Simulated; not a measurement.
Geometry optimisation, DFT PBE-D3(BJ), scalar-relativistic, plane waves, PAW.

Input:

```yaml
crystal:
  lattice:
    - [7.53, 0.0, 0.0]
    - [-3.765, 6.521171, 0.0]
    - [0.0, 0.0, 11.0]
  atoms:
    - { symbol: B, position: [0.0, 0.0, 0.09090909] }
    - { symbol: "N", position: [0.22222222, 0.11111112, 0.09090909] }
    - { symbol: B, position: [1.0e-08, 0.33333335, 0.09090909] }
    - { symbol: "N", position: [0.22222223, 0.44444446, 0.09090909] }
    - { symbol: B, position: [1.0e-08, 0.6666667, 0.09090909] }
    - { symbol: "N", position: [0.22222224, 0.77777781, 0.09090909] }
    - { symbol: B, position: [0.33333333, 0.0, 0.09090909] }
    - { symbol: "N", position: [0.55555556, 0.11111112, 0.09090909] }
    - { symbol: B, position: [0.33333334, 0.33333335, 0.09090909] }
    - { symbol: "N", position: [0.55555557, 0.44444446, 0.09090909] }
    - { symbol: B, position: [0.33333335, 0.6666667, 0.09090909] }
    - { symbol: "N", position: [0.55555557, 0.77777781, 0.09090909] }
    - { symbol: B, position: [0.66666667, 0.0, 0.09090909] }
    - { symbol: "N", position: [0.88888889, 0.11111112, 0.09090909] }
    - { symbol: B, position: [0.66666667, 0.33333335, 0.09090909] }
    - { symbol: "N", position: [0.8888889, 0.44444446, 0.09090909] }
    - { symbol: B, position: [0.66666668, 0.6666667, 0.09090909] }
    - { symbol: "N", position: [0.88888891, 0.77777781, 0.09090909] }
    - { symbol: C, position: [0.33333334, 0.33333335, 0.24] }
    - { symbol: O, position: [0.07407408, 0.4814815, 0.19909091] }
    - { symbol: O, position: [0.45186052, 0.27595237, 0.26727273] }
basis:
  ecutwfc: 420.0
kpoints:
  mp_grid: { grid: [2, 2, 1] }
hamiltonian:
  xc: pbe
  dispersion: d3bj
scf:
  occupations: { method: gaussian, width: 0.02 }
  lower_state_search: "off"
relax:
  f_tol: 0.03
  max_steps: 60
  adjacent_minimum: "off"
```

Run as:

```bash
$ dft run input.yaml --threads 1 --pin off --max-ram 3072MiB --backend cpu --events-out ev --progress --plain --runs-dir out
```

Problem. Where does it end, and by what steps?

Solution. The run converged. The force dipped under the threshold on the way, but the program's further checks kept it going. Limits of this set-up: coarse k mesh, slab without dipole correction. After 49 steps the energy has fallen by 8.331 eV; C19 moved furthest, 2.13 Å. Parted: B9–C19.

```csv
step,energy less start (eV),largest force component (eV/Å),accepted
0,0.0000,6.178,yes
2,-5.1961,2.123,yes
4,-7.1403,2.458,yes
6,-7.8536,2.126,yes
8,-8.1134,1.218,yes
10,-8.2625,0.822,yes
12,-8.3064,0.241,yes
14,-8.3110,0.137,yes
16,-8.3189,0.090,yes
18,-8.3201,0.269,yes
20,-8.2445,3.703,no
22,-8.3237,0.173,yes
24,-8.3245,0.113,yes
26,-8.3186,1.310,no
28,-8.3272,0.045,yes
30,-8.3273,0.032,yes
32,-8.3281,0.137,yes
34,-8.3292,0.169,yes
36,-8.3295,0.018,yes
38,-8.3298,0.362,no
40,-8.3304,0.020,yes
42,-8.3306,0.118,yes
44,-8.3308,0.066,yes
46,-8.3309,0.015,yes
48,-8.3310,0.035,yes
49,-8.3311,0.016,yes
```

```xyz
21
Lattice="7.5300 0.0000 0.0000 -3.7650 6.5212 0.0000 0.0000 0.0000 11.0000" Properties=species:S:1:pos:R:3
B -0.132 -0.071 0.838
N 1.139 0.653 0.847
B -1.412 2.079 1.194
N -0.062 2.859 1.003
B -2.634 4.264 0.839
N -1.373 5.002 0.851
B 2.396 -0.069 0.821
N 3.645 0.652 0.793
B 1.193 2.080 0.841
N 2.401 2.826 0.714
B -0.108 4.336 0.850
N 1.141 5.008 0.723
B 4.910 -0.061 0.781
N 6.152 0.636 0.869
B 3.661 2.103 0.775
N 4.884 2.831 0.873
B 2.398 4.280 0.739
N 3.646 5.000 0.770
C 2.419 3.425 3.913
O -0.637 2.523 2.363
O 2.621 2.407 4.374
```

Run time: 4.6 min on 1 thread of Intel(R) Xeon(R) CPU @ 2.80GHz (Skylake/Cascade Lake), with other jobs on the host, peak memory 0.75 GiB.
